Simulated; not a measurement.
An input meant for C₁₈H₂₄, a nanocrystal cut from hexagonal diamond (charge 0, singlet).

```yaml
crystal:
  periodic: [false, false, false]
  atoms:
    - {symbol: C, position_ang: [-0.001126, -2.906279, -0.772633]}
    - {symbol: C, position_ang: [-0.002230, -2.904833, 0.778087]}
    - {symbol: C, position_ang: [-0.000710, -1.464743, -1.289476]}
    - {symbol: C, position_ang: [-1.247388, -0.720101, -0.784830]}
    - {symbol: C, position_ang: [-0.000976, -1.462333, 1.292198]}
    - {symbol: C, position_ang: [-1.247505, -0.718455, 0.786179]}
    - {symbol: C, position_ang: [-1.267098, 0.731118, -1.291535]}
    - {symbol: C, position_ang: [-2.515626, 1.453099, -0.776695]}
    - {symbol: C, position_ang: [-1.266971, 0.733738, 1.290191]}
    - {symbol: C, position_ang: [-2.515091, 1.455462, 0.774017]}
    - {symbol: C, position_ang: [1.246654, -0.721327, -0.784836]}
    - {symbol: C, position_ang: [1.246557, -0.720059, 0.786154]}
    - {symbol: C, position_ang: [1.267802, 0.729898, -1.291554]}
    - {symbol: C, position_ang: [0.000713, 1.439075, -0.786805]}
    - {symbol: C, position_ang: [1.267971, 0.732068, 1.290176]}
    - {symbol: C, position_ang: [0.000935, 1.440498, 0.784153]}
    - {symbol: C, position_ang: [2.516825, 1.451030, -0.776743]}
    - {symbol: C, position_ang: [2.517260, 1.451759, 0.773970]}
    - {symbol: H, position_ang: [-0.884151, -3.437204, -1.167357]}
    - {symbol: H, position_ang: [0.882725, -3.436859, -1.166005]}
    - {symbol: H, position_ang: [-0.886687, -3.433673, 1.172442]}
    - {symbol: H, position_ang: [0.880184, -3.436042, 1.173792]}
    - {symbol: H, position_ang: [-0.000732, -1.461537, -2.395090]}
    - {symbol: H, position_ang: [-2.148145, -1.239974, -1.159592]}
    - {symbol: H, position_ang: [-0.000907, -1.457018, 2.397801]}
    - {symbol: H, position_ang: [-2.148365, -1.237494, 1.161877]}
    - {symbol: H, position_ang: [-1.263296, 0.727970, -2.397147]}
    - {symbol: H, position_ang: [-3.416856, 0.952618, -1.170082]}
    - {symbol: H, position_ang: [-2.533322, 2.482783, -1.172760]}
    - {symbol: H, position_ang: [-1.263219, 0.732613, 2.395806]}
    - {symbol: H, position_ang: [-3.416757, 0.957571, 1.169647]}
    - {symbol: H, position_ang: [-2.530966, 2.486412, 1.166872]}
    - {symbol: H, position_ang: [2.146915, -1.242072, -1.159592]}
    - {symbol: H, position_ang: [2.146710, -1.240306, 1.161847]}
    - {symbol: H, position_ang: [1.263968, 0.726655, -2.397164]}
    - {symbol: H, position_ang: [0.001196, 2.478594, -1.162958]}
    - {symbol: H, position_ang: [1.264230, 0.730993, 2.395790]}
    - {symbol: H, position_ang: [0.001625, 2.480695, 1.158402]}
    - {symbol: H, position_ang: [3.417827, 0.951066, -1.171277]}
    - {symbol: H, position_ang: [2.534160, 2.481161, -1.171685]}
    - {symbol: H, position_ang: [3.417986, 0.951231, 1.168423]}
    - {symbol: H, position_ang: [2.535879, 2.482203, 1.167996]}
basis:
  gaussian: {orbitals: def2-TZVP, fitting: {mean_field: def2-universal-jkfit}}
hamiltonian: {xc: {name: HF}}
correlation: {method: mp2, frozen_orbitals: {C: 9}}
scf: {omitted_lower_state_checks: [starts]}
output: {forces: true}
```

```sh
$ dft run in.yaml --threads 2 --pin off --events-out ev --progress --plain --max-ram 22528MiB --backend cuda --devices 0, --max-vram 18GiB
```

It prints (some lines left out):

```
Functional definition: HF
Error: "frozen_orbitals" has no count for H
```

**Question.** Something in this input is off. What?

**Answer.** Frozen orbitals are typed for one element alone, and the program wants a count for each (the count typed has to fit that element's core, too). The input was rejected before any iteration.

Time and hardware: the run behind this (42 atoms in its input) lasted 1.3 s of wall time on one NVIDIA H100 GPU, with 2 threads of AMD EPYC 7R13. The host and GPU were shared, and the program was a development build.
